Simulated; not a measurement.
A set of 12 reactions (ligand exchange), with CCSD(T)/CBS values in kJ/mol:

| reaction | ΔE |
| --- | --- |
| `C[S][Sn][OH]` + `O[SiH3]` → `[OH][Sn][O][SiH3]` + CH₃SH | -1.5 |
| `[SiH3][C]1=[CH][GeH2]1` + HBr → `[SiH3]Br` + `[CH]1=[CH][GeH2]1` | -66.8 |
| `[CH3][In]([NH2])[O][SiH3]` + NH₃ → `[CH3][In]([NH2])[NH2]` + `O[SiH3]` | 55.9 |
| `NB(Cl)OC=S` + `O[SiH3]` → `NB(Cl)O[SiH3]` + `OC=S` | -11.5 |
| `[AlH2][AlH][SeH]` + `O[SiH](O)[SiH3]` → `O[SiH]([SiH3])[O][AlH2]` + `[AlH2][SeH]` | -157.0 |
| `O[SiH]1CCO1` + HBr → `Br[SiH]1CCO1` + H₂O | 5.9 |
| `[F][GeH2][F]` + `OC(F)(F)F` → `[F][GeH2][O]C(F)(F)F` + H–F | 23.0 |
| `[CH3][AlH][SiH2]F` + `N[SiH2][SiH3]` → `F[SiH2]N[SiH2][SiH3]` + `[CH3][AlH2]` | -89.8 |
| `[OH][Al]([F])[SH]` + H₂S → `[F][Al]([SH])[SH]` + H₂O | 20.3 |
| `BOC(F)Cl` + `FC([SiH3])S` → `BSC(F)[SiH3]` + `OC(F)Cl` | 29.7 |
| `[NH2][Mg][Cl]` + H–F → `[F][Mg][Cl]` + NH₃ | -116.6 |
| `CB(C)C` + `C=C=N` → `C=C=NB(C)C` + CH₄ | -117.7 |

Isolated molecules relaxed with PBE0-D4/def2-TZVP; ΔE leaves out vibrations. CCSD(T)/CBS is the MP2 limit (def2-TZVPP, def2-QZVPP) plus CCSD(T) − MP2 in def2-TZVPP, frozen cores. This one scheme is used for every species. Functionals use def2-TZVPP. B3LYP here is the variant with VWN-RPA as its local correlation; programs differ in this. Elements past krypton have def2 core potentials. For Br, Ge, In, Mg, Se, Sn outer-core shells are correlated without core-valence functions, which leaves a few kJ/mol of doubt a bond. Scalar relativity is left out up to krypton. Each species was taken in one conformer, which may not be the lowest.

Q: Give the mean, mean absolute and largest difference (level minus CCSD(T)/CBS, kJ/mol) for: PBE0-D4, ωB97M-V, B2PLYP, r2SCAN, PBE0, B3LYP, HF/def2-TZVPP, MP2/def2-TZVPP, CCSD/def2-TZVPP, HF/def2-QZVPP, MP2/def2-QZVPP, HF/CBS(def2), MP2/CBS(def2), CCSD/CBS(def2). (Estimate.)

A: Computed: 
```json
{"level": "PBE0-D4", "mean": "1.9", "mean absolute": "6.2", "largest": "17.8"}
{"level": "ωB97M-V", "mean": "-0.3", "mean absolute": "3.7", "largest": "-9.1"}
{"level": "B2PLYP", "mean": "0.5", "mean absolute": "4.3", "largest": "10.1"}
{"level": "r2SCAN", "mean": "0.8", "mean absolute": "4.6", "largest": "11.6"}
{"level": "PBE0", "mean": "2.6", "mean absolute": "7.1", "largest": "20.0"}
{"level": "B3LYP", "mean": "1.6", "mean absolute": "5.9", "largest": "14.9"}
{"level": "HF/def2-TZVPP", "mean": "-0.3", "mean absolute": "9.7", "largest": "16.1"}
{"level": "MP2/def2-TZVPP", "mean": "-1.3", "mean absolute": "3.7", "largest": "-10.9"}
{"level": "CCSD/def2-TZVPP", "mean": "1.7", "mean absolute": "3.0", "largest": "9.1"}
{"level": "HF/def2-QZVPP", "mean": "-0.8", "mean absolute": "11.1", "largest": "-18.2"}
{"level": "MP2/def2-QZVPP", "mean": "-2.5", "mean absolute": "3.1", "largest": "-12.1"}
{"level": "HF/CBS(def2)", "mean": "-0.9", "mean absolute": "11.3", "largest": "-18.5"}
{"level": "MP2/CBS(def2)", "mean": "-3.0", "mean absolute": "3.7", "largest": "-11.5"}
{"level": "CCSD/CBS(def2)", "mean": "0.0", "mean absolute": "1.8", "largest": "2.9"}
```

The largest T1 diagnostic in the set is 0.018, for `OC=S` (customary mark 0.02).

CCSD(T)/CBS is a level of theory with its own doubt, and the functionals carry their triple-zeta basis error, so these figures describe this set and don't rank the functionals.

Wall-clock times of runs on species here (2 to 14 atoms): PBE0-D4/def2-TZVPP single point (42 runs), 0.15 to 9 s each on 2 to 4 threads, plus one NVIDIA H100 GPU for one of the runs; B97M-V/def2-TZVPP single point (36 runs), 0.45 to 15 s each on 2 to 4 threads, plus one NVIDIA H100 GPU for one of the runs; CCSD(T)/def2-QZVPP single point (14 runs), 0.75 s to 6.2 min each on 2 to 4 threads, plus one NVIDIA H100 GPU for 2 of the runs; PBE0-D4/def2-TZVP relaxation (42 runs), 0.6 s to 2 min each on 2 to 4 threads, plus one NVIDIA H100 GPU for 3 of the runs; CCSD(T)/def2-TZVPP single point (42 runs), 0.25 s to 19 min each on 2 to 4 threads, plus one NVIDIA H100 GPU for 4 of the runs; PBE0-D4/def2-TZVP vibrational analysis (35 runs), 0.8 s to 3.9 min each on 2 to 4 threads, plus one NVIDIA H100 GPU for 2 of the runs. They ran on various AMD EPYC, Arm Neoverse and Intel Xeon processors (where recorded). Some hosts and some GPUs were shared, so the times are rough. The program was a development build.
